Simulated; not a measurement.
The sulfur ion S7+, configuration [He] 2s1 2p6 (not the ground configuration). Method: Dirac Kohn-Sham, PBE, spin-unpolarised, spherical densities, finite nucleus; Fermi nuclear charge, rms radius 3.2611 fm; computed with a radial shooting solver on a logarithmic mesh with Libxc functionals.

Unscreened Slater integrals over Kohn-Sham orbitals (eV). Large and small components are both included.

integral          value
F0(2p3/2,2p3/2)  58.923
F2(2p3/2,2p3/2)  27.521
F0(2p3/2,2p1/2)  59.067
G2(2p3/2,2p1/2)  27.527
F0(2p3/2,2s1/2)  55.410
G1(2p3/2,2s1/2)  32.704
F0(2p3/2,1s1/2)  81.748
G1(2p3/2,1s1/2)  12.194
F0(2p1/2,2p1/2)  59.211
F0(2p1/2,2s1/2)  55.523
G1(2p1/2,2s1/2)  32.686
F0(2p1/2,1s1/2)  82.213
G1(2p1/2,1s1/2)  12.294
F0(2s1/2,2s1/2)  53.088
F0(2s1/2,1s1/2)  74.788
G0(2s1/2,1s1/2)  6.4462
F0(1s1/2,1s1/2)  264.65

Timing: the calculation behind this took 0.06 s of wall time on one thread (processor not recorded).
